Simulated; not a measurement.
## Reading a saddle point

A first-order saddle point of GaNH₈O, closed shell, PBE0-D4/def2-TZVP, with one imaginary mode of 707i cm⁻¹:

Ga1  (-1.463, 0.466, -0.468)
H2  (-0.109, -0.225, -1.411)
H3  (-2.683, -0.460, -0.826)
H4  (-1.329, 1.991, -0.819)
H5  (0.950, -0.185, 0.920)
O6  (-0.770, 0.113, 1.238)
H7  (0.680, -0.251, -0.816)
N8  (1.631, -0.286, 0.142)
H9  (-1.321, -0.500, 1.726)
H10  (2.142, -1.157, 0.202)
H11  (2.273, 0.495, 0.112)
(Å)

Computed with an electronic-structure code (basis: def2-TZVPP and def2-QZVPP); correlated methods freeze the cores. Filled d shells of the heavier atoms are correlated. The def2 sets are not built for correlating such inner shells, so the correlated values are less sure here. Extrapolation: Hartree–Fock as exp(−7.88 √X), correlation as X^−2.97.

Question: Which contacts change along the imaginary mode, and what lies on either side? (A judgement: the text doesn't fix the answer.)

Answer: The calculation gives: The step is GaH₃ + H₂O + NH₃ → GaH₃O ([OH][GaH2]) + NH₃ + H₂, with the molecules in contact on both sides. Shortening one way: Ga1–O6, H2–H7, H5–N8; lengthening the same way: Ga1–H2, H5–O6, H7–N8.
```csv
pair,one side (Å),saddle (Å),other side (Å)
Ga1–O6,2.10,1.87,1.81
H2–H7,2.21,0.99,0.77
H5–N8,1.66,1.04,1.02
Ga1–H2,1.59,1.79,2.29
H5–O6,1.01,1.77,2.15
H7–N8,1.02,1.35,2.24
```

Question: Which side is lower, and how far does the saddle lie above each? (Judge from chemistry; the value comes from the calculation.)

Answer: By the calculation: The side with Ga1–H2, H5–O6, H7–N8 short is lower by 8.89 kcal/mol; the saddle lies 18.91 kcal/mol above it and 10.02 kcal/mol above the other (CCSD(T) at an estimated basis limit (MP2 extrapolated from triple and quadruple zeta, plus CCSD(T) − MP2 in triple zeta); electronic energies).

T1 diagnostic: at most 0.013.

The step is the kind of ligand exchange by which a precursor binds to a hydroxyl group, or is hydrolysed, in atomic layer deposition of oxides.

Labels in which every atom is bracketed show which atoms are joined, not bond orders.

For scale, one of the runs: CCSD(T)/def2-TZVPP, 222 basis functions, launched by `dft run in.yaml --threads 4 --pin off --events-out ev --progress --plain --max-ram 9574MiB`. Time: 110 s of wall clock on 4 CPU threads of an Arm Neoverse V2; the host was shared. Peak host memory: 3.6 GiB.
